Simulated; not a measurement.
Reactions of C$_{2}$H$_{7}$BO$_{2}$S (`CB(O)SCO`).

Program: an electronic-structure code. Geometries: PBE0-D4/def2-TZVP. ΔE: electronic, gas phase. CBS: MP2 limit from def2 TZ/QZ plus the TZ coupled-cluster correction, frozen cores. This one scheme is used for every species. For Ge outer-core shells are correlated without core-valence functions, which leaves a few kJ/mol of doubt a bond. Scalar relativity is left out up to krypton. One conformer a species, not always the lowest.

**Question.** Order these by ΔE at CCSD(T)/CBS, lowest first. (Best estimate.)
A. `CB(O)SCO` + `B[CH2][GeH3]` → `BCB(C)O` + `OC[S][GeH3]`
B. `CB(O)SCO` + `[SiH3][SiH2]S` → `CB(O)[SiH3]` + `OCS[SiH2]S`
C. `CB(O)SCO` + `C=C(O)O` → `C=C(O)OC` + `OBSCO`
D. `CB(O)SCO` + H₂S → `CB(O)S` + `OCS`
E. `CB(O)SCO` + `BF` → `CB(O)F` + `BSCO`
F. `CB(O)SCO` + `[SiH3][SiH3]` → `CB(O)[SiH2][SiH3]` + `OCS`
G. `CB(O)SCO` + `C=CCl` → `OC/C=C/Cl` + `CB(O)S`

**Answer.** E (-0.45 eV), G (-0.16 eV), D (+0.10 eV), A (+0.20 eV), B (+0.29 eV), C (+0.88 eV), F (+1.01 eV).

Largest T1 diagnostic: 0.014, for `BSCO`.

Wall times of runs on species here: PBE0-D4/def2-TZVP vibrational analysis (13 runs), 2.1 s to 3.1 min each. They ran on 2 to 4 threads of various Arm Neoverse and Intel Xeon processors (where recorded). Some shared hosts; development build.
